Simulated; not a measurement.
Results of a calculation; reference values are marked as such.
N+, 6 electrons, occupied as [He] 2s1 2p3 (not the ground configuration).

Code: a radial shooting solver on a logarithmic mesh with Libxc functionals. Model: non-relativistic Kohn-Sham, RPBE, spin-polarised, spherical densities, point nucleus; open shells are filled with parallel spins first.

Energy parts (hartree):
| part | energy |
|---|---|
| total | -53.84987 |
| kinetic | 53.74942 |
| electron-nucleus | -123.55151 |
| Hartree | 22.49699 |
| exchange-correlation | -6.54476 |

Orbitals (lengths in bohr, moments of r in powers of bohr; r(90%) holds 90 % of the orbital's charge):
| orbital | occ. | eigenvalue (hartree) | r(90%) | <1/r> | <r^2> | <r> |
|---|---|---|---|---|---|---|
| 1s up | 1 | -14.73899 | 0.412 | 6.636 | 0.07158 | 0.2299 |
| 1s down | 1 | -14.64671 | 0.411 | 6.653 | 0.07094 | 0.2291 |
| 2s up | 1 | -1.27592 | 1.93 | 1.181 | 1.790 | 1.225 |
| 2p up | 3 | -0.83633 | 2.08 | 1.060 | 1.947 | 1.244 |

The highest occupied level is 2p up at -22.758 eV. Virial ratio -V/T = 2.00187. The spin density at the nucleus is 5.594 e/bohr^3 (1s -0.433, 2s 6.028), a Fermi contact field of 293 T.

Timing: the run behind this took 0.08 s on one thread (processor not recorded).
